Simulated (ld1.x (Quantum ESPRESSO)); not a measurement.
## Building the RRKJ potential for promethium (Pm) (PBE, scalar-relativistic).

```json
{
 "Element": "promethium",
 "Generator": "ld1.x (Quantum ESPRESSO) 7.5",
 "Type": "norm-conserving RRKJ (Kleinman–Bylander form)",
 "Functional": "PBE",
 "Relativity": "scalar-relativistic",
 "Frozen core": "[Kr] 4d10",
 "Valence charge": "15",
 "Reference configuration": "4f5 5s2 5p6 5d0 6s1 6p0 (charge +1)",
 "Partial waves": "5s (bound): rc 2.55 bohr; 5d (bound, empty): rc 2.25 bohr; 4f (bound): rc 0.80 bohr; 5p (bound): rc 1.95 bohr",
 "Local potential": "the p channel",
 "Core correction": "Bessel-smoothed model core, default radius (core density twice the valence density)"
}
```

Occupied shells without a wave of their own: 6s. They enter only through the test configuration that unscreens the potential, and ld1.x also counts them in the model core charge.

All-electron outer shells of the reference configuration (PBE, scalar-relativistic, ld1.x):

| shell | level (eV) | outermost node (bohr) | outermost maximum (bohr) |
| --- | --- | --- | --- |
| 4p | -242.68 | 0.31 | 0.58 |
| 4d | -128.75 | 0.29 | 0.60 |
| 5s | -47.94 | 0.70 | 1.29 |
| 5p | -28.72 | 0.75 | 1.46 |
| 6s | -8.31 | 1.73 | 3.50 |
| 4f | -8.15 | – | 0.64 |
| 5d | -7.27 | 0.86 | 2.12 |
| 6p | -5.27 | 2.06 | 4.43 |

Task: Estimate the cutoffs (Ry, on a coarse ladder) from which the occupation-weighted sum of valence levels, in a spherical-Bessel basis at the reference potential, stays within 10 and 1 mRy of its value at 400 Ry.

Result: 300 Ry and over 300 Ry.

Task: What does a ghost test show?

Result: No extra level below or beside the all-electron valence levels (s, d, f, p tested).

Task: Which valence shell sets the plane-wave cutoff?

Result: 4f: its level needs over 300 Ry to come within 1 mRy, against 40 Ry for 5p.

Its largest configuration-test error is -2123 meV (4f4 5s2 5p6 5d0 6s0 6p0), which is poor. 1 of 7 tests not solved or not reliable. Not counted: 4f5 5s2 5p6 5d0 6s0 6p1 (solver errors, printed error -8.8 eV).

ld1.x takes every shell without a wave as core, so the model core holds the 6s electrons as well and exchange and correlation see them twice. This cancels in the reference configuration, but the file is broken for other ones, and its errors say nothing about a proper core correction.

Time and hardware: the run behind this needed 3.2 s on one thread (processor not recorded).
